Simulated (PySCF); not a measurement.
# UHF on Rn⁺ (radon, charge +1)

Configuration: [Xe] 4f14 5d10 6s2 6p5, 2P determinant. Computed with PySCF 2.14 in aug-cc-pVQZ-PP with one added diffuse shell each of s, p, d, f, g type with ECP60MDF (8s8p6d4f3g, 117 functions), with scalar relativity through the core potential.

```
Total energy                                                  : -287.148522 hartree
One-electron energy                                           : -490.8159 hartree
Hartree (Coulomb) energy                                      : 222.9277 hartree
Exchange energy                                               : -19.2603 hartree
⟨S²⟩                                                          : 0.7584
⟨L²⟩                                                          : 2.038
Sum of ⟨r⟩                                                    : 33.32 bohr
Sum of ⟨r²⟩                                                   : 58.86 bohr²
Traceless quadrupole moment −½Σ⟨3z² − r²⟩ along its main axis : 2.25 e·bohr²
```

```tsv
shell	electrons	mean orbital energy (eV)	spread (eV)	rms radius, mean of both spins (bohr)
5s α	1	-236.17	0	0.829
5s β	1	-235.91	0	0.829
5p α	3	-160.24	0.711	0.933
5p β	3	-160.03	0.150	0.933
5d α	5	-66.348	0.839	1.15
5d β	5	-66.126	0.417	1.15
6s α	1	-38.850	0	2.00
6s β	1	-36.408	0	2.00
6p α	3	-20.661	1.649	2.49
6p β	2	-19.570	0	2.49
```

Energies and moments cover only the electrons outside the core potential. Spin-orbit coupling, absent here, splits the open shell strongly.
